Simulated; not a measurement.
Geometry (Å), basis aug-cc-pV(Q+d)Z:
```xyz
2

N      0.00000     0.00000    -1.04500
Si     0.00000     0.00000     0.52250
```

Output of a run of the program:

```
Functional definition: HF
integrals: 0.07 GiB planned
205 factors; integrals over basis functions are off by at most 1.1e0 eV
362 factors; integrals over basis functions are off by at most 5.4e-1 eV
mean field: 0.30 GiB planned
mean field evaluation 1: about -9334.9033 eV, gradient 3.4e1 eV
mean field evaluation 2: about -9328.8053 eV, gradient 4.9e1 eV
mean field evaluation 4: about -9341.5025 eV, gradient 2.5e0 eV
mean field evaluation 8: about -9341.9135 eV, gradient 7.1e-1 eV
mean field evaluation 16: about -9342.0817 eV, gradient 1.4e-2 eV
mean field evaluation 32: about -9339.3847 eV, gradient 1.1e1 eV
mean field evaluation 64: about -9342.0205 eV, gradient 8.6e-1 eV
mean field evaluation 96: about -9340.3487 eV, gradient 7.1e0 eV
mean field evaluation 128: about -9342.0403 eV, gradient 6.8e-1 eV
mean field -9342.08592973 eV, -343.3153256243 hartree, gradient 2.3e-6 eV, S^2 0.986018; 16 other end points of the search recorded, 0 dependent functions left out
6 core orbitals not correlated
reference -9342.08592973 eV, -343.3153256243 hartree; 5, 4 occupied and 158, 159 virtual orbitals, 362 factors
second order -7.05083042 eV of doubles, -0.00000000 eV of singles
Total energy: -9349.13676015 eV, -343.5744388629 hartree
```

**Question.** Write an input that produces this run.

**Answer.** One answer among several that fit: 
Input:
```yaml
crystal:
  periodic: [false, false, false]
  atoms:
    - {symbol: N, position_ang: [-0.00000000, -0.00000000, -1.04500128]}
    - {symbol: Si, position_ang: [0.00000000, 0.00000000, 0.52250064]}
basis:
  gaussian:
    orbitals: aug-cc-pV_Q+d_Z.json
    fitting: {mean_field: def2-universal-jkfit, correlation: aug-cc-pVQZ-RIFIT.json}
magnetization: {spin_polarized: true, initial_magnetization: 1}
correlation: {method: mp2, electrons: outside_noble_gas}
```
A basis named .json is the Basis Set Exchange file of that set.

The determinant is spin-contaminated: <S^2> is 0.99 against 0.75 for a pure state.
